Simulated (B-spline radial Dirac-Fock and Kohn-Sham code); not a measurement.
# Cm⁵⁺: non-radiative channels of the M1 vacancy

System: curium as Cm⁵⁺, configuration 1s2 2s2 2p6 3s2 3p6 3d10 4s2 4p6 4d10 4f14 5s2 5p6 5d10 5f5 6s2 6p6, inside a Watson sphere of charge -5 and radius 2.7 Å (a model of the Madelung potential; inside it an electron's potential energy is raised by 26.7 eV).

The computed values come from a radial finite-basis atomic code: independent-particle rates on relativistic LDA orbitals of the hole state (multipoles up to L = 3, Coulomb Auger matrix elements, transition energies from Dirac-Fock). Kinetic energies are configuration averages from the vacuum level; the two-hole energies are estimated from single-hole states.

```
transition  kinetic energy (eV)  width (meV)  share (%)
   M1-M2O2                 9.09          351        1.8
   M1-M2O3                83.94          402        2.0
   M1-M3N3                188.8          722        3.6
   M1-M2O5                211.3          297        1.5
   M1-M4N1                323.3          544        2.7
   M1-M3N5                530.6          520        2.6
   M1-M5N1                538.6          734        3.7
   M1-M3N6                910.9         4290       21.6
   M1-M3N7                926.5         5140       25.8
   M1-M5N3               1021.9          253        1.3
   M1-M3O1               1032.6          236        1.2
   M1-M3O2               1108.5          246        1.2
   M1-M5N4               1309.0          255        1.3
   M1-M5N5               1365.4          338        1.7
   M1-M5N6               1745.3          254        1.3
   M1-M5N7               1761.9          372        1.9
```

Coster-Kronig rates are the weakest part of this model and often come out 1.5 to 2.5 times too large. The listed channels hold 75 % of the non-radiative rate. Summed by principal shells, of 19.9 eV in all: MMN 74.2 %, MMO 15.0 %, MNN 6.5 %, MMP 2.0 %, MNO 1.9 %, MNP 0.2 %.
